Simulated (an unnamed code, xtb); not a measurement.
## Relative energy of two structures of CH5FGeSn

We compare X, `[CH3][Ge@H]([F])[SnH]`, a singlet, with Y, a singlet given by its coordinates. Both are isolated molecules in the gas phase, relaxed with B3LYP-D3(BJ)/def2-SVP; the shapes shown needn't be the lowest conformers.

X (Å):

```xyz
9

C     1.1590    0.4465   -0.8689
F     1.3045   -2.5094   -0.7804
Ge    0.5002   -1.1670    0.0534
Sn   -2.1801   -1.5774   -0.0020
H     2.2592    0.4265   -0.8917
H     0.8244    1.3463   -0.3303
H     0.7847    0.4880   -1.9022
H     1.1107   -1.1977    1.4879
H    -2.3198   -0.0179    0.8768
```

Y (Å):

| atom | x (Å) | y (Å) | z (Å) |
| --- | --- | --- | --- |
| C | -1.2209 | -1.0539 | -0.2350 |
| F | -2.9381 | 1.1166 | 1.3695 |
| Ge | -1.2378 | 1.5198 | 2.1399 |
| Sn | -1.5372 | 1.1340 | -0.5114 |
| H | -0.1524 | -1.2773 | -0.0824 |
| H | -1.7814 | -1.3871 | 0.6524 |
| H | -1.5784 | -1.6088 | -1.1165 |
| H | -1.1458 | 0.3972 | 3.2183 |
| H | -1.5819 | 2.8175 | 2.9312 |

Close contacts (Å): C1–Sn4 2.23, F2–Ge3 1.91, F2–Sn4 2.35, Ge3–Sn4 2.70, C1–H5 1.10, C1–H6 1.10, C1–H7 1.10, Ge3–H8 1.56, Ge3–H9 1.56.

Task: Estimate which is lower in electronic energy at CCSD(T)/def2-SVP + ΔMP2/def2-TZVPP, and by roughly how much.

Result: The CCSD(T)/def2-SVP + ΔMP2/def2-TZVPP calculation puts structure X lower, by 0.176 eV.

Level by level:

| level | geometry | E(Y) − E(X) (eV) | departure from the last row (eV) | job, with rough time for the two |
| --- | --- | --- | --- | --- |
| B3LYP-D3(BJ)/def2-SVP | B3LYP-D3(BJ)/def2-SVP | +0.024 | −0.152 | optimisation, 1.8 min |
| HF/def2-SVP | B3LYP-D3(BJ)/def2-SVP | +0.356 | +0.180 | part of the CCSD(T) run |
| MP2/def2-SVP | B3LYP-D3(BJ)/def2-SVP | +0.108 | −0.068 | part of the CCSD(T) run |
| CCSD(T)/def2-SVP | B3LYP-D3(BJ)/def2-SVP | +0.115 | −0.061 | single point |
| CCSD(T)/def2-SVP + ΔMP2/def2-TZVPP | B3LYP-D3(BJ)/def2-SVP | +0.176 |  | single point, 53 s |

The levels shown agree on the order. The largest departure from CCSD(T)/def2-SVP + ΔMP2/def2-TZVPP is that of HF/def2-SVP, 0.180 eV. Levels run at GFN2-xTB geometries aren't shown. The last row adds to CCSD(T) the change of the MP2 difference between the two basis sets, here +0.061 eV.

With harmonic frequencies from B3LYP-D3(BJ)/def2-SVP (ideal gas, rigid rotor, one conformer each, 298.15 K, 1 atm): on the last row, ΔE + ΔZPE = +0.191, ΔH = +0.186, ΔG = +0.211 eV.

The correlated steps freeze 15 core orbitals; the filled d shell of Ge and Sn is correlated, in a basis made for valence electrons. Atoms past krypton carry core potentials in the def2 sets and no spin–orbit term is included. Programs: unnamed code; the last row on 2 threads of Arm Neoverse V1 on a shared host.

Time and hardware: 14 timed runs behind this (inputs of 9 atoms), on 2 threads of Arm Neoverse V1. The machines were shared, so the times are rough. The unnamed code was a development build.
